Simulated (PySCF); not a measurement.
C2H5FO2Si, SMILES [SiH3]C1(OCO1)F.

The structure is a stationary point at B3LYP-D3(BJ)/def2-SVP. The structure was generated by enumeration, and PubChem lists no compound with its InChIKey, so it may never have been made.

Level of theory: TDA-LC-ωPBE/def2-SVPD (PySCF).

Vertical excitations. Gas-phase values at a fixed geometry. State labels are in the subgroup Cs.

Computed lowest excited states:
```csv
state,symmetry,energy (eV),λ (nm),f,main pairs
S1,A",7.55,164,0.005,HOMO→LUMO+2 83 %
S2,A',8.31,149,0.022,"HOMO→LUMO 60 %, HOMO→LUMO+1 24 %"
S3,A',8.77,141,0.039,"HOMO→LUMO+3 62 %, HOMO→LUMO+4 12 %"
S4,A',8.97,138,0.012,"HOMO−1→LUMO+2 34 %, HOMO→LUMO+4 26 %, HOMO→LUMO+3 12 %, HOMO→LUMO 7 %"
S5,A',9.04,137,0.025,"HOMO−1→LUMO+2 35 %, HOMO→LUMO+4 33 %"
S6,A",9.17,135,0.000,"HOMO−2→LUMO+2 19 %, HOMO→LUMO+6 18 %, HOMO−4→LUMO+1 12 %, HOMO−5→LUMO+2 10 %"
S7,A',9.29,134,0.115,"HOMO→LUMO+1 33 %, HOMO→LUMO 18 %, HOMO−5→LUMO+1 10 %, HOMO−2→LUMO+1 7 %"
S8,A",9.41,132,0.002,"HOMO→LUMO+6 17 %, HOMO−4→LUMO+1 15 %, HOMO−2→LUMO+2 14 %, HOMO−1→LUMO+1 13 %"
S9,A',9.44,131,0.112,"HOMO−2→LUMO+1 24 %, HOMO→LUMO+1 11 %, HOMO−2→LUMO+3 9 %, HOMO−5→LUMO+1 8 %"
S10,A',9.59,129,0.054,"HOMO−3→LUMO+2 60 %, HOMO→LUMO+1 12 %"
T1,A",6.86,181,0,HOMO→LUMO+2 79 %
T2,A',7.78,159,0,"HOMO→LUMO+1 43 %, HOMO→LUMO 26 %, HOMO→LUMO+3 9 %"
T3,A',8.08,153,0,"HOMO→LUMO+4 33 %, HOMO→LUMO+3 20 %, HOMO→LUMO+8 13 %, HOMO−1→LUMO+2 9 %"
T4,A',8.35,148,0,"HOMO−1→LUMO+2 45 %, HOMO→LUMO+4 11 %"
```
Triplets are in the Tamm–Dancoff approximation.
